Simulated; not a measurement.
A nudged elastic band was laid between two geometries of Cl$_{3}$GeH (5 atoms, charge 0, multiplicity 1).

Method: RKS PBE0-D4/def2-SVP.

```json
{
 "movable images": "9",
 "climbing image": "yes",
 "spring": "5.0 eV/Å²",
 "optimiser": "quadratic models (default)",
 "start path": "through a guess of the saddle point",
 "force threshold": "0.05 eV/Å",
 "iteration limit": "39",
 "end points": "relaxed"
}
```

Image 0:

```xyz
5
Properties=species:S:1:pos:R:3
Ge 0.177 0.000 0.286
H -0.066 0.000 1.792
Cl 2.270 0.000 -0.138
Cl -0.690 1.732 -0.616
Cl -0.690 -1.732 -0.616
```

Image 10:

```xyz
5
Properties=species:S:1:pos:R:3
Ge -1.040 0.000 0.170
H 1.729 0.000 2.132
Cl 1.906 0.000 0.855
Cl -0.798 1.685 -1.225
Cl -0.798 -1.685 -1.224
```

(1) What changes between the two ends?

(2) What energy profile does the band end with?

(3) What is the geometry of the highest image?

(4) What are the harmonic wavenumbers there?

The band took 9 iterations and about 9 core-minutes.

Results:

(1) Bonds broken: Ge1–H2, Ge1–Cl3. Bonds formed: H2–Cl3. Cl3GeH becomes Cl2Ge + ClH.

(2) The forces met the threshold. The highest image is number 4 of 0 to 10, 50.0 kcal/mol above the first end and 25.6 kcal/mol above the last; the last end lies 24.4 kcal/mol above the first. A vibrational analysis at the climbing image gives one clearly imaginary mode, 1063i cm⁻¹: a first-order saddle point. The orbitals stay closed-shell, which can raise the energy where a bond breaks towards radicals; this wasn't checked here.

```json
{"image": "0", "path coordinate (Å)": "0.00", "energy (kcal/mol)": "0.0", "Ge1–H2 (Å)": "1.53", "Ge1–Cl3 (Å)": "2.14", "H2–Cl3 (Å)": "3.03"}
{"image": "1", "path coordinate (Å)": "0.33", "energy (kcal/mol)": "3.5", "Ge1–H2 (Å)": "1.52", "Ge1–Cl3 (Å)": "2.14", "H2–Cl3 (Å)": "2.74"}
{"image": "2", "path coordinate (Å)": "0.65", "energy (kcal/mol)": "16.4", "Ge1–H2 (Å)": "1.51", "Ge1–Cl3 (Å)": "2.18", "H2–Cl3 (Å)": "2.38"}
{"image": "3", "path coordinate (Å)": "0.98", "energy (kcal/mol)": "37.9", "Ge1–H2 (Å)": "1.53", "Ge1–Cl3 (Å)": "2.31", "H2–Cl3 (Å)": "2.04"}
{"image": "4", "path coordinate (Å)": "1.31", "energy (kcal/mol)": "50.0", "Ge1–H2 (Å)": "1.63", "Ge1–Cl3 (Å)": "2.48", "H2–Cl3 (Å)": "1.73"}
{"image": "5", "path coordinate (Å)": "1.58", "energy (kcal/mol)": "42.0", "Ge1–H2 (Å)": "1.81", "Ge1–Cl3 (Å)": "2.62", "H2–Cl3 (Å)": "1.46"}
{"image": "6", "path coordinate (Å)": "1.86", "energy (kcal/mol)": "31.8", "Ge1–H2 (Å)": "2.11", "Ge1–Cl3 (Å)": "2.83", "H2–Cl3 (Å)": "1.32"}
{"image": "7", "path coordinate (Å)": "2.13", "energy (kcal/mol)": "28.1", "Ge1–H2 (Å)": "2.45", "Ge1–Cl3 (Å)": "2.99", "H2–Cl3 (Å)": "1.29"}
{"image": "8", "path coordinate (Å)": "2.40", "energy (kcal/mol)": "26.1", "Ge1–H2 (Å)": "2.76", "Ge1–Cl3 (Å)": "3.01", "H2–Cl3 (Å)": "1.29"}
{"image": "9", "path coordinate (Å)": "2.68", "energy (kcal/mol)": "24.8", "Ge1–H2 (Å)": "3.07", "Ge1–Cl3 (Å)": "2.99", "H2–Cl3 (Å)": "1.29"}
{"image": "10", "path coordinate (Å)": "2.95", "energy (kcal/mol)": "24.4", "Ge1–H2 (Å)": "3.39", "Ge1–Cl3 (Å)": "3.02", "H2–Cl3 (Å)": "1.29"}
```

(3) 
```xyz
5
Properties=species:S:1:pos:R:3:forces:R:3
Ge -0.331 0.000 0.382 0.02 0.00 0.02
H 0.830 0.000 1.522 0.01 0.00 -0.01
Cl 2.150 0.000 0.409 -0.01 0.00 0.01
Cl -0.825 1.723 -0.802 -0.01 0.01 -0.01
Cl -0.825 -1.723 -0.802 -0.01 -0.01 -0.01
```

(4) 1063i, 98, 117, 158, 331, 433, 441, 575, 1715 cm⁻¹.

Time of the run: 5.4 min on 2 threads of Intel(R) Xeon(R) Platinum 8259CL CPU @ 2.50GHz (Skylake/Cascade Lake), with other jobs on the host, peak memory 0.23 GiB.
